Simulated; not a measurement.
`S=C[SiH2][SnH3]` + `OBCl` → `Cl[SiH2][SnH3]` + `OBC=S`  (redistribution)

Program: an electronic-structure code. Geometries: PBE0-D4/def2-TZVP. ΔE: electronic, gas phase. CCSD(T)/CBS is the MP2 limit (def2-TZVPP, def2-QZVPP) plus CCSD(T) − MP2 in def2-TZVPP, frozen cores. This one scheme is used for every species. DFT in def2-TZVPP. Elements past krypton have def2 core potentials. For Sn outer-core shells are correlated without core-valence functions, which leaves a few kJ/mol of doubt a bond. Each species was taken in one conformer, which may not be the lowest.

```
         level  ΔE (kcal/mol)
        r2SCAN            0.1
MP2/def2-TZVPP           -0.3
```

Question: What does CCSD(T)/CBS give? (An estimate is asked.)

Answer: The calculation gave: -1.4 kcal/mol. The listed levels differ from it by 1.5, 1.1 kcal/mol.

Largest T1 diagnostic among the species: 0.016.

From PBE to PBE0 (25 % exact exchange), in def2-TZVPP and without D4, ΔE moves by −1.1 kcal/mol. The D4 term adds +0.8 kcal/mol with B3LYP and +0.5 kcal/mol with PBE0; it sums over pairs of atoms, weighted by their polarisabilities, and B3LYP, whose exchange is more repulsive, gets the larger term.

B3LYP here is the variant with VWN-RPA as its local correlation; programs differ in this.

CCSD(T)/CBS has its own doubt, a few kJ/mol and more with outer-core shells, so smaller differences from it don't rank the levels.

Wall times of runs on species here (5 to 10 atoms): PBE0-D4/def2-TZVPP single point (4 runs), 0.95 to 3.9 s each on 2 to 4 threads; PBE0-D4/def2-TZVP relaxation (4 runs), 8.5 to 81 s each on 2 to 4 threads; CCSD(T)/def2-TZVPP single point (4 runs), 6 s to 3.5 min each on 2 to 4 threads; CCSD(T)/def2-QZVPP single point, 4.8 min on 2 threads. The processor was Arm Neoverse V1 (where recorded). Some hosts were shared, and the program was a development build.
